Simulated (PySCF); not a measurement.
Metal fluorides and oxyfluorides of the kind met in film growth or etching, with the metal changed from row to row. All species are isolated molecules in the gas phase.

The charge on the central atom (Mulliken) from two functionals at the same geometries (PBE-D3(BJ)/def2-SVP), both in PySCF: PBE-D3(BJ)/def2-TZVP and TPSSh-D3(BJ)/def2-TZVP. 

```
species                     PBE-D3(BJ)/def2-TZVP (e)  TPSSh-D3(BJ)/def2-TZVP (e)
--------------------------  ------------------------  --------------------------
M = Hf ([Hf(F)4])                               1.54                        1.70
M = Nb, oxo ([Nb(=O)(F)3])                      1.69                        1.88
M = Mo, oxo ([Mo(=O)(F)4])                      1.79                        2.00
M = Cr, dioxo ([Cr(=O)2(F)2])                   1.42                        1.58
```

Over these rows, drawn at random from the members with no instability flagged (it was tested for open shells, ions and some series alone), PBE minus TPSSh-D3(BJ): mean -0.18 e, from -0.21 e to -0.16 e.
